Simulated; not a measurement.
A set of 12 reactions (ligand exchange), with CCSD(T)/CBS values in kJ/mol:

```json
{"reaction": "`[OH][GaH][GeH3]` + H–F → `[OH][GaH][F]` + GeH₄", "ΔE": "-46.7"}
{"reaction": "`[SiH3][AlH][GeH3]` + `OCBCl` → `ClBC[O][GeH3]` + `[AlH2][SiH3]`", "ΔE": "21.2"}
{"reaction": "`BC(B)[SiH3]` + `[OH][SbH2]` → `[SiH3][O][SbH2]` + `BCB`", "ΔE": "-67.1"}
{"reaction": "`[OH][Al]([SH])[O][SiH3]` + `[CH3][Al]([OH])[OH]` → `[CH3][Al]([OH])[O][SiH3]` + `[OH][Al]([OH])[SH]`", "ΔE": "-0.1"}
{"reaction": "`N[BH][Al]([Cl])[Cl]` + `N=CO` → `NB/N=C/O` + `[Cl][AlH][Cl]`", "ΔE": "-79.7"}
{"reaction": "`F[SiH2][TeH]` + `BN[SiH3]` → `BN([SiH3])[SiH2]F` + H₂Te", "ΔE": "0.5"}
{"reaction": "`[CH3][Ta]([F])(=[S])[Cl]` + H–F → `[CH3][Ta]([F])([F])=[S]` + HCl", "ΔE": "-4.6"}
{"reaction": "`OC(F)[SiH2][SiH3]` + CH₃NH₂ → `CN[SiH2][SiH3]` + `OCF`", "ΔE": "-70.0"}
{"reaction": "`C=C([SiH3])CCl` + `[CH3][AlH][TeH]` → `[CH3][AlH][Te][SiH3]` + `C=CCCl`", "ΔE": "-67.5"}
{"reaction": "`OB(O[SiH3])O[SiH3]` + `CCSS` → `CCSS[SiH3]` + `OB(O)O[SiH3]`", "ΔE": "17.1"}
{"reaction": "`C[O][Mg][OH]` + CH₃SH → `C[S][Mg][OH]` + CH₃OH", "ΔE": "3.0"}
{"reaction": "`[OH][Ga]([F])[O][SiH3]` + H₂S → `[OH][Ga]([SH])[O][SiH3]` + H–F", "ΔE": "-17.5"}
```

Computed with an electronic-structure code on PBE0-D4/def2-TZVP structures; ΔE is electronic, products minus reactants. CCSD(T)/CBS adds triple-zeta CCSD(T) − MP2 to the extrapolated MP2 energy (def2 sets, frozen cores). This one scheme is used for every species. DFT in def2-TZVPP. B3LYP here is the variant with VWN-RPA as its local correlation; programs differ in this. Elements past krypton have def2 core potentials. For Ga, Ge, Mg, Sb, Ta, Te outer-core shells are correlated without core-valence functions, which leaves a few kJ/mol of doubt a bond. Scalar relativity is left out up to krypton. One conformer a species, not always the lowest.

Problem. Give the mean, mean absolute and largest difference (level minus CCSD(T)/CBS, kJ/mol) for: ωB97X-V, ωB97M-V, B2PLYP, PBE, B3LYP, HF/def2-TZVPP, MP2/def2-TZVPP, SCS-MP2/def2-TZVPP, CCSD/def2-TZVPP, HF/def2-QZVPP, MP2/def2-QZVPP, HF/CBS(def2), MP2/CBS(def2), CCSD/CBS(def2). (Best estimate.)

Solution. Computed: 
```tsv
level	mean	mean absolute	largest
ωB97X-V	-1.9	5.6	-17.0
ωB97M-V	-1.3	4.2	-12.9
B2PLYP	-1.8	5.9	14.0
PBE	3.4	8.9	17.7
B3LYP	-0.8	6.9	-17.5
HF/def2-TZVPP	-8.8	16.4	-41.8
MP2/def2-TZVPP	-1.9	4.5	-10.2
SCS-MP2/def2-TZVPP	-2.9	7.0	-17.0
CCSD/def2-TZVPP	-1.5	5.4	11.5
HF/def2-QZVPP	-8.9	17.6	-43.3
MP2/def2-QZVPP	-1.4	4.2	11.9
HF/CBS(def2)	-8.9	17.8	-43.5
MP2/CBS(def2)	-1.0	4.4	13.8
CCSD/CBS(def2)	-0.7	2.2	-6.4
```

The largest T1 diagnostic in the set is 0.020, for `[CH3][Ta]([F])([F])=[S]` (customary mark 0.02).

CCSD(T)/CBS is a level of theory with its own doubt, and the functionals carry their triple-zeta basis error, so these figures describe this set and don't rank the functionals.

Wall-clock times of runs on species here (2 to 13 atoms): PBE0-D4/def2-TZVPP single point (46 runs), 0.15 to 13 s each on 2 to 4 threads, plus one NVIDIA H100 GPU for one of the runs; wB97X-V/def2-TZVPP single point (46 runs), 0.4 to 29 s each on 2 to 4 threads, plus one NVIDIA H100 GPU for one of the runs; CCSD(T)/def2-QZVPP single point (12 runs), 0.75 s to 9.2 min each on 2 to 4 threads, plus one NVIDIA H100 GPU for 3 of the runs; MP2/def2-QZVPP single point (34 runs), 4.3 to 70 s each on 2 to 4 threads, plus one NVIDIA H100 GPU for one of the runs; PBE0-D4/def2-TZVP relaxation (46 runs), 0.6 s to 2.3 min each on 2 to 4 threads, plus one NVIDIA H100 GPU for one of the runs; PBE0-D4/def2-TZVP vibrational analysis (39 runs), 1.2 s to 9.5 min each on 2 to 4 threads. They ran on various AMD EPYC, Arm Neoverse and Intel Xeon processors (where recorded). Some hosts and some GPUs were shared, and the program was a development build.
